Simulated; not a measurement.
The numbers below are computed, except where a source is named.
Q: Fl, configuration [Rn] 5f14 6d10 7s2 7p2 (a chosen configuration; the ground configuration is not known). Code: a radial shooting solver on a logarithmic mesh with Libxc functionals. Model: scalar-relativistic Kohn-Sham, HCTH/407, spin-polarised, spherical densities, finite nucleus; open shells are filled with parallel spins first (spin-orbit coupling, left out, can overturn this in heavy ions); Fermi nuclear charge, rms radius 6.1 fm (estimated from 0.836 A^(1/3) + 0.57 fm). Some entries of the table are withheld. Estimate them.

| orbital | occ. | eigenvalue (hartree) | <r> (bohr) | <r^2> (bohr^2) |
|---|---|---|---|---|
| 1s up | 1 | -7414.651 | 0.009473 | 0.0001319 |
| 1s down | 1 | -7414.650 | 0.009473 | 0.0001319 |
| 2s up | 1 | -1524.052 | 0.03980 | 0.001911 |
| 2s down | 1 | -1524.052 | 0.03980 | 0.001911 |
| 2p up | 3 | -1130.247 | 0.04059 | 0.002034 |
| 2p down | 3 | -1130.247 | 0.04059 | 0.002034 |
| 3s up | 1 | -410.5590 | 0.1042 | 0.01249 |
| 3s down | 1 | -410.5587 | 0.1042 | 0.01249 |
| 3p up | 3 | -305.7609 | 0.1145 | 0.01525 |
| 3p down | 3 | -305.7606 | 0.1145 | 0.01525 |
| 3d up | 5 | -244.5161 | 0.1059 | 0.01308 |
| 3d down | 5 | -244.5159 | 0.1059 | 0.01308 |
| 4s up | 1 | -118.4637 | 0.2221 | 0.05572 |
| 4s down | 1 | -118.4634 | 0.2221 | 0.05572 |
| 4p up | 3 | -84.56205 | 0.2510 | 0.07152 |
| 4p down | 3 | -84.56171 | 0.2510 | 0.07152 |
| 4d up | 5 | -61.27691 | 0.2593 | 0.07719 |
| 4d down | 5 | -61.27658 | 0.2593 | 0.07719 |
| 4f up | 7 | -39.97754 | 0.2455 | 0.06936 |
| 4f down | 7 | -39.97721 | 0.2455 | 0.06936 |
| 5s up | 1 | -31.37011 | 0.4366 | 0.2132 |
| 5s down | 1 | -31.36953 | 0.4366 | 0.2132 |
| 5p up | 3 | -20.01595 | 0.5078 | 0.2892 |
| 5p down | 3 | -20.01539 | 0.5077 | 0.2892 |
| 5d up | 5 | -11.46679 | 0.5710 | 0.3689 |
| 5d down | 5 | -11.46599 | 0.5710 | 0.3689 |
| 6s up | 1 | -6.00796 | 0.8810 | 0.8639 |
| 6s down | 1 | -6.00639 | 0.8811 | 0.8641 |
| 5f up | 7 | -3.67781 | 0.6702 | 0.5202 |
| 5f down | 7 | -3.67674 | 0.6702 | 0.5202 |
| 6p up | 3 | (1) | 1.103 | 1.359 |
| 6p down | 3 | (2) | 1.102 | 1.358 |
| 6d up | 5 | -0.64489 | 1.542 | 2.738 |
| 6d down | 5 | -0.63721 | 1.528 | 2.687 |
| 7s up | 1 | -0.58279 | 2.170 | 5.307 |
| 7s down | 1 | -0.55504 | 2.187 | 5.452 |
| 7p down | 0 | -0.13916 | 3.573 | 13.95 |
| 7p up | 2 | -0.13195 | 3.486 | 14.07 |

A: 
(1) 6p up eigenvalue (hartree): -2.87352
(2) 6p down eigenvalue (hartree): -2.87332

The run behind this needed 0.56 s of wall time on one thread (processor not recorded).
